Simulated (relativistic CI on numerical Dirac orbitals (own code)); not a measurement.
Lr LXXXVI: sensitivity of the levels to the model

Base calculation: Dirac-Coulomb-Breit CI, separate exchange-only KLI orbitals for each configuration, a model potential for QED, unscaled Slater integrals.

Configurations in the expansion (outside the closed core [Ne]): 3s²3p⁶, 3s²3p⁵3d, 3s3p⁶3d, 3s²3p⁵4s, 3s²3p⁵4p, 3s²3p⁵4d, 3s²3p⁵4f, 3s3p⁶4s, 3s3p⁶4p, 3p⁶3d4p, 3s3p⁶4d, 3s3p⁶4f, 3s²3p⁵5s, 3s²3p⁵5p, 3s²3p⁵5d, 3s²3p⁵5f, 3s²3p⁵5g, 3s3p⁶5s, 3s²3p⁵6s, 3s²3p⁵6p, 3s3p⁶5p, 3s²3p⁵6d, 3p⁶3d², 3p⁵3d³, 3p⁵3d²4s, 3p⁵3d²4p, 3p⁵3d²4d, 3p⁵3d²4f, 3p⁶3d4s, 3p⁵3d4s², 3p⁵3d4s4p, 3p⁵3d4s4d, 3p⁵3d4s4f. Double excitations out of closed p, d and f shells are left out; levels of such configurations are missing from the list, as are those of other unlisted configurations, and high levels can miss mixing partners. These lack a partner that the ground configuration has and come out too high: 3s²3p⁵5s, 3s²3p⁵5p, 3s²3p⁵5d, 3s²3p⁵5f, 3s²3p⁵5g.

Variants: (1) configuration mixing switched off. Shifts of the energy above 3s²3p⁶ ¹S0, in eV, for the lowest level and the first level of each name with at least 55 % of one term (blank where a level changes its place among those of its configuration and J or its character, or is not in the variant):

| Level | Base | Δ(1) |
| --- | --- | --- |
| 3s²3p⁶ ¹S0 | 0.00 | 0.00 |
| 3s²3p⁵3d ³P°0 | 368.21 | -0.95 |
| 3s²3p⁵3d ³P°1 | 387.57 | -0.95 |
| 3s²3p⁵3d ³F°4 | 738.86 | -0.85 |
| 3s²3p⁵3d ³D°3 | 764.90 | -0.98 |
| 3s²3p⁵3d ¹P°1 | 809.80 | -0.98 |
| 3s²3p⁵3d ³F°2 | 2212.54 | -0.88 |
| 3s3p⁶3d ³D1 | 2593.06 | -0.44 |
| 3s3p⁶3d ³D2 | 2604.88 | -0.46 |
| 3s3p⁶3d ³D3 | 2953.36 | -0.49 |
| 3s3p⁶3d ¹D2 | 2976.39 | -0.45 |
| 3s²3p⁵4s ³P°2 | 4919.11 | -0.63 |
| 3s²3p⁵4s ¹P°1 | 4925.59 | -0.66 |
| 3p⁶3d² ³F2 | 5211.34 | +0.38 |

At this charge energies of transitions that change n are usually good to better than 1 %, and those within a shell (Δn = 0) to a few per cent.

Ionisation energy from the two ground configurations alone: base 12709.7 eV. The NIST ASD value (theoretical) is 12710 eV.

LS names give the leading component of a level, which can be under half, so a name can repeat, a term be missing and a line seem to break the LS rules.

Cost: of two timed runs behind this, the shorter needed 3.8 s of wall time and the longer 4.2 s, on one thread of Intel Xeon 6975P-C (Granite Rapids). The hosts were shared, so the times are rough.
